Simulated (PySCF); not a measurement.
Field gradients from PBE0/pcSseg-1 densities (PySCF, non-relativistic) at GFN2-xTB geometries, isolated species, one conformer each; χzz is the principal value of largest magnitude, with Q(14N) = 0.02044 b, Q(35Cl) = −0.0817 b, Q(33S) = −0.0678 b. GFN2-xTB bond lengths can be off by several hundredths of an ångström, more for odd bonds, and the gradients follow them. With so small a basis the couplings can be 20 % off.

These 14N couplings (χzz in MHz, η) are listed in rising order: (-5.427, 0.30); (-5.162, 0.79); (-4.928, 0.33); (-4.502, 0.13); (-3.577, 0.41). Assign them to: N10 (C=N nitrogen) in `[F:1][C:2]([F:3])([F:4])[CH2:5][NH:6][Si@H:7]1[CH2:8][CH:9]=[N:10]1`; the silicon-bound nitrogen of `C#C[Si@]1([SiH3])CCN1`; the silicon-bound nitrogen of `CN1CC[SiH2]S[SiH2]1`; the amide nitrogen of `CNC(=O)C/C=C/[SiH2]O[SiH3]`; the nitrogen bridging silicon atoms of `[SiH3]N[SiH]1C=CC=C1`.

-5.427 MHz, η 0.30: the silicon-bound nitrogen of `CN1CC[SiH2]S[SiH2]1`; -5.162 MHz, η 0.79: N10 (C=N nitrogen) in `[F:1][C:2]([F:3])([F:4])[CH2:5][NH:6][Si@H:7]1[CH2:8][CH:9]=[N:10]1`; -4.928 MHz, η 0.33: the silicon-bound nitrogen of `C#C[Si@]1([SiH3])CCN1`; -4.502 MHz, η 0.13: the amide nitrogen of `CNC(=O)C/C=C/[SiH2]O[SiH3]`; -3.577 MHz, η 0.41: the nitrogen bridging silicon atoms of `[SiH3]N[SiH]1C=CC=C1`.

These 35Cl couplings (χzz in MHz, η) are listed in rising order: (-78.95, 0.03); (-74.87, 0.02); (-70.20, 0.08); (-41.77, 0.04). Assign them to: the silicon-bound chlorine of `C#C[SiH2]P[SiH2]Cl`; Cl7 (alkyl chlorine) in `[CH3:1][C:2](=[S:3])[C@@H:4]([Cl:5])[C@H:6]([Cl:7])[C@@H:8]1[CH2:9][SiH2:10]1`; the alkyl chlorine of `CC(=S)/C([SiH3])=C(/C)C(Cl)Cl`; the vinyl chlorine of `C/C(=C/Cl)[SiH]1SCCS1`.

-78.95 MHz, η 0.03: the alkyl chlorine of `CC(=S)/C([SiH3])=C(/C)C(Cl)Cl`; -74.87 MHz, η 0.02: Cl7 (alkyl chlorine) in `[CH3:1][C:2](=[S:3])[C@@H:4]([Cl:5])[C@H:6]([Cl:7])[C@@H:8]1[CH2:9][SiH2:10]1`; -70.20 MHz, η 0.08: the vinyl chlorine of `C/C(=C/Cl)[SiH]1SCCS1`; -41.77 MHz, η 0.04: the silicon-bound chlorine of `C#C[SiH2]P[SiH2]Cl`.

Question: Rank these 33S sites by the size of the quadrupole coupling, smallest first.
A. The thiocarbonyl sulfur of `CC(=S)[C@@H](Cl)[C@H](Cl)[C@@H]1C[SiH2]1`
B. The thiocarbonyl sulfur of `CC(=S)/C([SiH3])=C(/C)C(Cl)Cl`
C. The sulfur bonded to 2 Si of `CN1CC[SiH2]S[SiH2]1`
D. The sulfur bonded to C and Si of `C/C(=C/Cl)[SiH]1SCCS1`

Answer: C (26.07 MHz), D (36.68 MHz), A (45.50 MHz), B (47.52 MHz).

All sites together:

```
nucleus                                                                                                   site  Vzz (au)     η  χzz (MHz)
    14N              N10 (C=N nitrogen) in [F:1][C:2]([F:3])([F:4])[CH2:5][NH:6][Si@H:7]1[CH2:8][CH:9]=[N:10]1    -1.075  0.79     -5.162
    14N                                                    the silicon-bound nitrogen of C#C[Si@]1([SiH3])CCN1    -1.026  0.33     -4.928
    14N                                                      the silicon-bound nitrogen of CN1CC[SiH2]S[SiH2]1    -1.130  0.30     -5.427
    14N                                                       the amide nitrogen of CNC(=O)C/C=C/[SiH2]O[SiH3]    -0.937  0.13     -4.502
    14N                                            the nitrogen bridging silicon atoms of [SiH3]N[SiH]1C=CC=C1    -0.745  0.41     -3.577
   35Cl                                                       the silicon-bound chlorine of C#C[SiH2]P[SiH2]Cl     2.176  0.04     -41.77
   35Cl  Cl7 (alkyl chlorine) in [CH3:1][C:2](=[S:3])[C@@H:4]([Cl:5])[C@H:6]([Cl:7])[C@@H:8]1[CH2:9][SiH2:10]1     3.900  0.02     -74.87
   35Cl                                                    the alkyl chlorine of CC(=S)/C([SiH3])=C(/C)C(Cl)Cl     4.113  0.03     -78.95
   35Cl                                                            the vinyl chlorine of C/C(=C/Cl)[SiH]1SCCS1     3.657  0.08     -70.20
    33S                                               the thiocarbonyl sulfur of CC(=S)/C([SiH3])=C(/C)C(Cl)Cl    -2.983  0.16      47.52
    33S                                    the thiocarbonyl sulfur of CC(=S)[C@@H](Cl)[C@H](Cl)[C@@H]1C[SiH2]1    -2.856  0.18      45.50
    33S                                                 the sulfur bonded to C and Si of C/C(=C/Cl)[SiH]1SCCS1    -2.303  0.84      36.68
    33S                                                       the sulfur bonded to 2 Si of CN1CC[SiH2]S[SiH2]1    -1.637  0.70      26.07
```

Cost: 9 timed runs behind this (PBE0/pcSseg-1 NMR shielding; inputs of 12 to 23 atoms) needed 37 s to 2.4 min of wall time each (median 54 s), on one thread of Arm Neoverse N1 or Arm Neoverse V1. The hosts were shared with other jobs.
